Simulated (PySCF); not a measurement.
Isomers of C2H5ClO2Si. Theory: PBE0-D3(BJ)/def2-SVP geometry optimisation, gas phase in PySCF. One conformer each; no zero-point energy, no entropy. No frequencies were run at this level. Point groups hold within 0.08 Å.

Question: Order them by energy at this level, lowest first, and give relative energies in kcal/mol.
A. `[Cl:1][SiH:2]1[O:3][CH2:4][CH2:5][O:6]1` with Cl1–Si2–O3–C4 122°, Si2–O3–C4–C5 -21°, O3–C4–C5–O6 32°, C4–C5–O6–Si2 -29°
B. `[CH3:1][C:2](=[O:3])[O:4][SiH2:5][Cl:6]` with C1–C2–O4–Si5 180°, C2–O4–Si5–Cl6 180°
C. `[OH:1][Si@@H:2]1[O:3][CH2:4][C@@H:5]1[Cl:6]` with H–O1–Si2–O3 66°
D. `[OH:1][Si@@H:2]1[O:3][CH2:4][C@H:5]1[Cl:6]` with H–O1–Si2–O3 42°

Answer: A (0.0), B (6.1), C (36.9), D (38.2).

As drawn, the highest has a four-membered ring, an O–H bond and an Si–C bond, which the lowest lacks. Neighbours under 2.5 kcal/mol apart (O[Si@@H]1OC[C@@H]1Cl and O[Si@@H]1OC[C@H]1Cl) can change places with a better method, another conformer or zero-point energy. O[Si@@H]1OC[C@@H]1Cl and O[Si@@H]1OC[C@H]1Cl are stereoisomers, 1.3 kcal/mol apart in the conformers taken.

| SMILES | E (Eh) | E rel (kcal/mol) | dipole (D) | point group | A, B, C (MHz) |
| --- | --- | --- | --- | --- | --- |
| Cl[SiH]1OCCO1 | -978.55118 | 0.0 | 2.13 | C1 | 4944, 1680, 1508 |
| CC(=O)O[SiH2]Cl | -978.54144 | 6.1 | 1.58 | Cs | 6772, 1114, 974.2 |
| O[Si@@H]1OC[C@@H]1Cl | -978.49240 | 36.9 | 1.65 | C1 | 3352, 2099, 1481 |
| O[Si@@H]1OC[C@H]1Cl | -978.49033 | 38.2 | 2.27 | C1 | 4222, 1560, 1263 |

Cost: 4 timed runs behind this (PBE0-D3(BJ)/def2-SVP geometry optimisation; inputs of 11 atoms) took 20 to 68 s of wall time each, on one thread of various Arm Neoverse and Intel Xeon processors. The hosts were shared with other jobs, which can slow a run.
